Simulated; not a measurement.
`F[SiH](F)O[SiH3]` + `C#C` → `C#C[SiH](F)F` + `O[SiH3]` at 298.15 K and 1 bar (formal exchange of groups at the Si–O bond).

Calculated with an electronic-structure code (gas phase, PBE0-D4/def2-TZVP geometries, no zero-point term in ΔE). CBS: MP2 limit from def2 TZ/QZ plus the TZ coupled-cluster correction, frozen cores. This one scheme is used for every species. Each species was taken in one conformer, which may not be the lowest.

```
           species  CCSD(T)/CBS energy (Eh)  H − E (kJ/mol)  S (J/(mol·K))
`F[SiH](F)O[SiH3]`               -855.55648           140.7          376.1
             `C#C`                -77.22717            80.8          200.2
    `C#C[SiH](F)F`               -566.05448           107.5          318.5
         `O[SiH3]`               -366.69042           113.6          257.8
```

H − E and S are ideal-gas, rigid-rotor, harmonic terms from PBE0-D4/def2-TZVP, for one conformer and one mirror image of each species. 1 Eh = 2625.50 kJ/mol, R = 8.31446 J/(mol·K).

Task: By hand: ΔE, ΔH, ΔS and ΔG.

Result: ΔE = (-566.05448) + (-366.69042) − (-855.55648) − (-77.22717) = 0.03875 Eh = 101.7 kJ/mol. Δ(H − E) = 107.5 + 113.6 − 140.7 − 80.8 = -0.4, so ΔH = 101.3 kJ/mol. ΔS = 318.5 + 257.8 − 376.1 − 200.2 = 0.0 J/(mol·K). ΔG = 101.3 − 298.15 × (0.0)/1000 = 101.3 kJ/mol.

Task: By hand: the equilibrium constant, and the temperature at which ΔG would vanish if ΔH and ΔS stayed fixed.

Result: log₁₀ K = −ΔG/(RT ln 10) = -17.7. With ΔH or ΔS at zero there is no such temperature.

The number of gas molecules stays the same, so ΔS is small and ΔH decides. A doubt of 5 kJ/mol in ΔE shifts log₁₀ K by 0.9 here. Other conformers and mirror images would add mixing entropy, several J/(mol·K) or more a flexible species. Modes under 60 cm⁻¹, often nearly free rotors, make the harmonic entropy too high. These are equilibria of isolated gas molecules and say nothing of rates. Largest T1 diagnostic: 0.013 (customary marks: 0.02 for closed shells, 0.045 for open ones).

ΔS is within the doubt of such terms, so its sign, and with it that verdict, could turn.

Wall times of runs on species here (4 to 9 atoms): PBE0-D4/def2-TZVP relaxation (4 runs), 2.4 to 30 s each; PBE0-D4/def2-TZVP vibrational analysis (4 runs), 6 s to 2.1 min each. They ran on 2 to 4 threads of Intel Xeon Platinum 8375C (where recorded). Some hosts were shared, so the times are rough. The program was a development build.
